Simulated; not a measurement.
The polonium ion Po+, configuration [Hg] 6p3 (the NIST ground configuration). All-electron calculation, Dirac Kohn-Sham, PBE, spin-unpolarised, spherical densities, point nucleus; open shells are shared between the two j in proportion to 2j + 1; speed of light set to 1370.36 atomic units (10 times the physical value, a model run). Program: a radial shooting solver on a logarithmic mesh with Libxc functionals. Some entries of the table are withheld. Estimate them.

| orbital | occ. | eigenvalue (hartree) | <1/r> (bohr^-1) |
|---|---|---|---|
| 1s1/2 | 2 | -3056.270 | (1) |
| 2s1/2 | 2 | -518.6302 | 19.74 |
| 2p1/2 | 2 | -499.9394 | 19.79 |
| 2p3/2 | 4 | -499.2443 | 19.75 |
| 3s1/2 | 2 | -125.3487 | 7.697 |
| 3p1/2 | 2 | (2) | 7.655 |
| 3p3/2 | 4 | (3) | 7.646 |
| 3d3/2 | 4 | -99.58388 | (4) |
| 3d5/2 | 6 | -99.54208 | (5) |
| 4s1/2 | 2 | -28.82809 | 3.410 |
| 4p1/2 | 2 | (6) | 3.327 |
| 4p3/2 | 4 | (7) | 3.323 |
| 4d3/2 | 4 | (8) | 3.154 |
| 4d5/2 | 6 | (9) | 3.152 |
| 4f5/2 | 6 | -7.49718 | 2.859 |
| 4f7/2 | 8 | -7.49484 | 2.859 |
| 5s1/2 | 2 | -5.34801 | 1.484 |
| 5p1/2 | 2 | -3.97145 | 1.382 |
| 5p3/2 | 4 | -3.96407 | 1.380 |
| 5d3/2 | 4 | -1.69063 | 1.133 |
| 5d5/2 | 6 | -1.68935 | 1.133 |
| 6s1/2 | 2 | (10) | 0.5609 |
| 6p1/2 | 1 | -0.47757 | 0.4684 |
| 6p3/2 | 2 | -0.47679 | 0.4679 |

Answer. 
(1) 1s1/2 <1/r> (bohr^-1): 83.60
(2) 3p1/2 eigenvalue (hartree): -116.4085
(3) 3p3/2 eigenvalue (hartree): -116.2550
(4) 3d3/2 <1/r> (bohr^-1): 7.585
(5) 3d5/2 <1/r> (bohr^-1): 7.582
(6) 4p1/2 eigenvalue (hartree): -24.86116
(7) 4p3/2 eigenvalue (hartree): -24.82371
(8) 4d3/2 eigenvalue (hartree): -17.49139
(9) 4d5/2 eigenvalue (hartree): -17.48230
(10) 6s1/2 eigenvalue (hartree): -0.76918

Run time: the calculation behind this took 0.25 s (wall time) on one thread (processor not recorded).
